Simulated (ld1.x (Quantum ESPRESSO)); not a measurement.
# B (Z = 5) ultrasoft: all-electron and pseudo phase curves

B (Z = 5), ultrasoft, made with ld1.x (Quantum ESPRESSO) 7.5 (PBEsol, scalar-relativistic). Core [He], reference 2s2 2p1. Waves: 2s (bound): rcut 1.10, rcutus 1.35 bohr; 2s channel at -0.2 Ry: rcut 1.10, rcutus 1.35 bohr; 2p (bound): rcut 2.95, rcutus 3.70 bohr; 2p channel at 4.95 Ry: rcut 2.95, rcutus 3.70 bohr; 3d channel at 0.1 Ry: rcut 3.30, rcutus 4.10 bohr; 3d channel at 1.15 Ry: rcut 3.30, rcutus 4.10 bohr. Local part: all-electron potential smoothed inside 1.40 bohr (lloc = -1). Core correction: Bessel-smoothed model core inside 0.80 bohr. Augmentation charge: PSQ, radius 1.00 bohr.

The phase is arctan(r·u′/u) with u = r·R(r), unwrapped; energies in Ry, scanned from -3 to 5 Ry. A pole is an energy at which the radial function vanishes at the test radius. The pseudo phase is shifted by a multiple of π to meet the all-electron one at the reference energy, and phase errors are pseudo minus all-electron; the curves can meet again beyond the range given. Levels narrower than the energy grid can be missing from the lists of poles.

Q: For each channel, where are the poles, and over which energies does the pseudopotential scatter like the atom?

A:

| channel | radius (bohr) | reference energy (Ry) | poles, all-electron | poles, pseudo | unbroken range about the reference energy with phases within 0.05 rad | phase error 1 Ry above the reference energy (rad) |
| --- | --- | --- | --- | --- | --- | --- |
| s | 4.47 | -0.69 | -0.65, 1.20, 4.06 | -0.65, 1.20, 4.05 | the whole range | -0.000 |
| p | 4.47 | -0.26 | -0.19, 1.36, 3.94 | -0.19, 1.10, 3.96 | below 0.0 | -0.257 |
| d | 4.47 | 0.10 | 1.02, 3.12 | 1.02, 1.50, 4.01 | below 1.4 | -0.000 |

Phases in the s channel:

| E (Ry) | all-electron | pseudo |
| --- | --- | --- |
| -3.00 | 1.437 | 1.437 |
| -2.76 | 1.431 | 1.431 |
| -2.52 | 1.424 | 1.424 |
| -2.28 | 1.416 | 1.416 |
| -2.04 | 1.405 | 1.405 |
| -1.80 | 1.393 | 1.393 |
| -1.56 | 1.377 | 1.377 |
| -1.32 | 1.354 | 1.354 |
| -1.08 | 1.317 | 1.317 |
| -0.84 | 1.205 | 1.205 |
| -0.60 | -1.701 | -1.701 |
| -0.36 | -1.861 | -1.861 |
| -0.12 | -2.007 | -2.007 |
| 0.12 | -2.382 | -2.382 |
| 0.36 | -3.661 | -3.661 |
| 0.60 | -4.381 | -4.381 |
| 0.84 | -4.583 | -4.583 |
| 1.08 | -4.679 | -4.679 |
| 1.32 | -4.744 | -4.744 |
| 1.56 | -4.802 | -4.802 |
| 1.80 | -4.871 | -4.871 |
| 2.04 | -4.983 | -4.983 |
| 2.28 | -5.277 | -5.280 |
| 2.52 | -6.598 | -6.611 |
| 2.76 | -7.457 | -7.460 |
| 3.00 | -7.653 | -7.654 |
| 3.24 | -7.736 | -7.736 |
| 3.48 | -7.784 | -7.785 |
| 3.72 | -7.817 | -7.818 |
| 3.96 | -7.844 | -7.845 |
| 4.20 | -7.868 | -7.869 |
| 4.44 | -7.891 | -7.892 |
| 4.68 | -7.916 | -7.918 |
| 4.92 | -7.947 | -7.949 |

Timing: the calculation behind this took 0.82 s on one thread (processor not recorded).
